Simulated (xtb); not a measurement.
The aim was a calculation of HCl2HfO, charge +1, singlet, at a GFN2-xTB geometry (such geometries of metal compounds can be far from the true shape) (the multiplicity is a formal guess) with xtb with GFN2-xTB.

The xtb input:
```
$ xtb mol.xyz --gfn 2 --chrg 1 --uhf 0 --json

# file mol.xyz
6

Hf    0.26280471   -0.17464589   -0.07919934
Cl   -1.76570135   -0.97875422    0.31701367
Cl   -1.76570135   -0.97875422    0.31701367
Cl   -0.15420920    1.91089525   -0.70771294
O     1.43090844   -0.32471141    1.33459555
H     2.26927275   -0.67420235    1.66747574
```

Output, abridged:

```
   ID    Z sym.   atoms
    1   72 Hf     1
    2   17 Cl     2-4
    3    8 O      5
    4    1 H      6

           -------------------------------------------------
          |                Calculation Setup                |
           -------------------------------------------------

########################################################################
[ERROR] Program stopped due to fatal error
-3- Some atoms in the start geometry are *very* close
-2- XTB REFUSES TO CONTINUE WITH THIS CALCULATION!
-1- Found *very* short distance of  0.000E+00 for Cl2-Cl3
########################################################################
```

What went wrong, and how is it mended?

The line of atom 2 was pasted twice. The program stops before any SCF cycle: `-1- Found *very* short distance of  0.000E+00 for Cl2-Cl3`. Mend: delete the second copy.
```diff
 # file mol.xyz
-6
+5
-Cl   -1.76570135   -0.97875422    0.31701367
```
The mended run converges to -14.81316 Eh.
